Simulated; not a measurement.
Species: N I. Configuration: [He] 2s2 2p3 (the NIST ground configuration). Method: scalar-relativistic Kohn-Sham, r2SCAN, spin-unpolarised, spherical densities, finite nucleus; meta-GGA in the generalised Kohn-Sham scheme; Fermi nuclear charge, rms radius 2.5582 fm; computed with a radial shooting solver on a logarithmic mesh with Libxc functionals.

Local quantities along the radius. ELF = 1/(1 + alpha^2) is the electron localisation function; alpha = (tau - tau_W)/tau_unif compares the Pauli kinetic energy density with that of the uniform gas. tau is taken from the large components.

| r (bohr) | ELF | alpha |
|---|---|---|
| 0.01095 | 1.000 | 0.002178 |
| 0.01215 | 1.000 | 0.002227 |
| 0.01349 | 1.000 | 0.002282 |
| 0.01509 | 1.000 | 0.002351 |
| 0.01674 | 1.000 | 0.002426 |
| 0.01857 | 1.000 | 0.002511 |
| 0.02061 | 1.000 | 0.002610 |
| 0.02305 | 1.000 | 0.002735 |
| 0.02558 | 1.000 | 0.002871 |
| 0.02838 | 1.000 | 0.003030 |
| 0.03149 | 1.000 | 0.003219 |
| 0.03522 | 1.000 | 0.003461 |
| 0.03908 | 1.000 | 0.003733 |
| 0.04337 | 1.000 | 0.004061 |
| 0.04812 | 1.000 | 0.004460 |
| 0.05382 | 1.000 | 0.004995 |
| 0.05972 | 1.000 | 0.005618 |
| 0.06627 | 1.000 | 0.006405 |
| 0.07353 | 1.000 | 0.007412 |
| 0.08159 | 1.000 | 0.008723 |
| 0.09126 | 1.000 | 0.01061 |
| 0.1013 | 1.000 | 0.01301 |
| 0.1124 | 1.000 | 0.01633 |
| 0.1247 | 1.000 | 0.02101 |
| 0.1395 | 0.999 | 0.02844 |
| 0.1547 | 0.998 | 0.03889 |
| 0.1717 | 0.997 | 0.05498 |
| 0.1905 | 0.994 | 0.08053 |
| 0.2131 | 0.984 | 0.1266 |
| 0.2364 | 0.962 | 0.2001 |
| 0.2624 | 0.903 | 0.3271 |
| 0.2911 | 0.768 | 0.5490 |
| 0.3256 | 0.512 | 0.9763 |
| 0.3613 | 0.270 | 1.644 |
| 0.4009 | 0.135 | 2.527 |
| 0.4448 | 0.084 | 3.300 |
| 0.4976 | 0.079 | 3.413 |
| 0.5521 | 0.115 | 2.772 |
| 0.6126 | 0.215 | 1.913 |
| 0.6797 | 0.391 | 1.249 |
| 0.7542 | 0.580 | 0.8502 |
| 0.8436 | 0.724 | 0.6177 |
| 0.9361 | 0.797 | 0.5040 |
| 1.039 | 0.835 | 0.4450 |
| 1.153 | 0.850 | 0.4193 |
| 1.289 | 0.852 | 0.4175 |
| 1.43 | 0.840 | 0.4361 |
| 1.587 | 0.816 | 0.4750 |
| 1.761 | 0.776 | 0.5379 |
| 1.97 | 0.709 | 0.6409 |
| 2.186 | 0.620 | 0.7825 |
| 2.425 | 0.505 | 0.9891 |
| 2.691 | 0.374 | 1.295 |
| 3.01 | 0.236 | 1.799 |
| 3.34 | 0.136 | 2.521 |
| 3.706 | 0.071 | 3.627 |
| 4.112 | 0.034 | 5.330 |
| 4.6 | 0.014 | 8.301 |
| 5.104 | 0.006 | 12.96 |
| 5.663 | 0.002 | 21.10 |

On this mesh the ELF has minima near r = 0.50 bohr, which separate the shells, and maxima near 1.3 (0.85).

Cost: the run behind this took 0.08 s on one thread (processor not recorded).
